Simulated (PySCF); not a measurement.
Molecule: `CO[Si@H]([SiH3])[GeH3]`, CH10GeOSi2.

Bonds (- single, = double, # triple, : aromatic): C1-O2, O2-Si3, Si3-Si4, Si3-Ge5. C1 carries H6, H7, H8; Si3 carries H9; Si4 carries H10, H11, H12; Ge5 carries H13, H14, H15. Stereochemistry as in CO[Si@H]([SiH3])[GeH3].

Frames of a GFN2-xTB Langevin trajectory at 600 K; GIAO PBE0/pcSseg-1 shieldings in PySCF 2.14, gas phase, non-relativistic; equivalent atoms averaged within each frame.

Referencing at the same level of theory: 13C (186.93 ppm), 29Si (349.16 ppm), 1H (31.72 ppm) against TMS; 17O (336.08 ppm) against H2O; GeMe4 for 73Ge (1330.96 ppm). The references are static minima.

How do the shifts (ppm) fluctuate along the trajectory?

## Answers


```
         time (fs)    C1     O2    Si3     Si4   Ge5    H9  H10/H11/H12  H6/H7/H8  H13/H14/H15
optimised geometry  56.8  -12.9   -6.5  -115.1  -400  6.01         3.49      3.65         3.19
               250  56.7  -25.6   -4.2  -105.6  -439  5.77         4.30      3.86         3.45
               425  59.0    9.9   14.6  -107.3  -372  7.51         3.45      4.23         3.58
               625  56.6    5.1   10.7   -93.6  -428  5.61         4.55      3.96         3.73
               800  59.6  -27.7  -17.1  -115.8  -361  5.54         3.71      4.03         3.33
              1000  54.0  -10.6   -2.8  -100.5  -425  5.52         4.19      4.12         2.30
    mean of frames  57.2   -9.8    0.2  -104.6  -405  5.99         4.04      4.04         3.28
standard deviation   2.3   17.2   12.7     8.2    36  0.86         0.45      0.14         0.57
```

5 frames give an uncertainty of the mean of about the standard deviation over 2.2 at best, since frames this close in time may not be independent; classical motion lacks zero-point vibration, and the reference would need the same averaging.

Timing: 6 timed runs behind this (PBE0/pcSseg-1 NMR shielding; inputs of 15 atoms) took 19 to 63 s of wall time each (median 21 s), on one thread of Arm Neoverse V2 or Intel Xeon at 2.5 GHz. The hosts were shared with other jobs.
